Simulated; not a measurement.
`[SiH3]O[CH2][ZnH]` + H₂ → `CO[SiH3]` + `[ZnH2]` at 600 K and 1 bar (hydrogenolysis of a C–Zn bond).

Computed with an electronic-structure code on PBE0-D4/def2-TZVP structures; ΔE is electronic, products minus reactants. CCSD(T)/CBS adds triple-zeta CCSD(T) − MP2 to the extrapolated MP2 energy (def2 sets, frozen cores). This one scheme is used for every species. Scalar relativity is left out up to krypton. One conformer a species, not always the lowest.

| species | CCSD(T)/CBS energy (Eh) | H − E (kJ/mol) | S (J/(mol·K)) |
| --- | --- | --- | --- |
| `[SiH3]O[CH2][ZnH]` | -2184.28160 | 223.8 | 442.2 |
| H₂ | -1.17544 | 43.9 | 150.8 |
| `CO[SiH3]` | -405.93001 | 222.4 | 366.2 |
| `[ZnH2]` | -1779.54550 | 52.6 | 230.0 |

H − E and S are ideal-gas, rigid-rotor, harmonic terms from PBE0-D4/def2-TZVP, for one conformer and one mirror image of each species. For small species the MP2-based limit differs from directly extrapolated CCSD(T) by up to some mEh (0.8 for H₂); such offsets cancel only in part. 1 Eh = 2625.50 kJ/mol, R = 8.31446 J/(mol·K).

Question: By hand: ΔE, ΔH, ΔS and ΔG.

Answer: ΔE = (-405.93001) + (-1779.54550) − (-2184.28160) − (-1.17544) = -0.01847 Eh = -48.5 kJ/mol. Δ(H − E) = 222.4 + 52.6 − 223.8 − 43.9 = 7.3, so ΔH = -41.2 kJ/mol. ΔS = 366.2 + 230.0 − 442.2 − 150.8 = 3.2 J/(mol·K). ΔG = -41.2 − 600 × (3.2)/1000 = -43.1 kJ/mol.

Question: By hand: the equilibrium constant, and the temperature at which ΔG would vanish if ΔH and ΔS stayed fixed.

Answer: log₁₀ K = −ΔG/(RT ln 10) = 3.8. ΔH and −TΔS have one sign here, so there is no such temperature.

The number of gas molecules stays the same, so ΔS is small and ΔH decides. A doubt of 5 kJ/mol in ΔE shifts log₁₀ K by 0.4 here. Other conformers and mirror images would add mixing entropy, several J/(mol·K) or more a flexible species. Modes under 60 cm⁻¹, often nearly free rotors, make the harmonic entropy too high. These are equilibria of isolated gas molecules and say nothing of rates. Largest T1 diagnostic: 0.016 (customary marks: 0.02 for closed shells, 0.045 for open ones).

ΔS is within the doubt of such terms, so its sign, and with it that verdict, could turn.

Wall-clock times of runs on species here (2 to 10 atoms): PBE0-D4/def2-TZVP relaxation (4 runs), 0.15 to 26 s each; PBE0-D4/def2-TZVP vibrational analysis (4 runs), 0.15 s to 2.2 min each. They ran on 2 to 4 threads of Arm Neoverse V2 (where recorded). Some hosts were shared, and the program was a development build.
